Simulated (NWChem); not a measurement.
```tsv
	SMILES	formula	geometry optimised at
A	C(B(N)F)#CC	C3H5BFN	PBE-D3(BJ)/def2-SVP
B	[Cl][Sc]([Cl])[Br]	ScBrCl2	PBE0/def2-SVP
C	C=CO[SiH2]F	C2H5FOSi	PBE0/def2-SVP
D	[O]=[Cr]([F])(=[S])[Br]	CrSOBrF	B3LYP/6-31G* (spherical d)
```

Task: Rank by dipole moment, lowest first, as NWChem gives it at PBE/6-31G*. Flexible species stand in one conformer each, which need not be the lowest.

Result: B (0.08 D), D (0.48 D), C (1.27 D), A (2.36 D)
